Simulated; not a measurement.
All-electron atom: At10+ in [Xe] 4f14 5d7. All-electron calculation, scalar-relativistic Kohn-Sham, LDA (Slater exchange, VWN5 correlation), spin-polarised, spherical densities, finite nucleus; open shells are filled with parallel spins first (spin-orbit coupling, left out, can overturn this in heavy ions); Fermi nuclear charge, rms radius 5.5391 fm. Program: a radial shooting solver on a logarithmic mesh with Libxc functionals.

Unscreened Slater integrals over Kohn-Sham orbitals (eV). They are taken over the spin-up orbitals.

integral    value
F0(5d,5d)  23.878
F2(5d,5d)  12.790
F4(5d,5d)  8.7285
F0(5d,5p)  25.666
F2(5d,5p)  13.471
G1(5d,5p)  16.714
G3(5d,5p)  10.557
F0(5d,5s)  26.695
G2(5d,5s)  11.714
F0(5p,5p)  28.080
F2(5p,5p)  15.224
F0(5p,5s)  29.558
G1(5p,5s)  19.804
F0(5s,5s)  31.405

Derived for the open shells (J is the average intra-shell exchange parameter used in DFT+U). 5d: Racah B = F2/49 - 5 F4/441 = 0.1621 eV, C = 35 F4/441 = 0.6927 eV, C/B = 4.27, F4/F2 = 0.682, J = (F2 + F4)/14 = 1.537 eV.

The calculation behind this took 0.27 s (wall time) on one thread (processor not recorded).
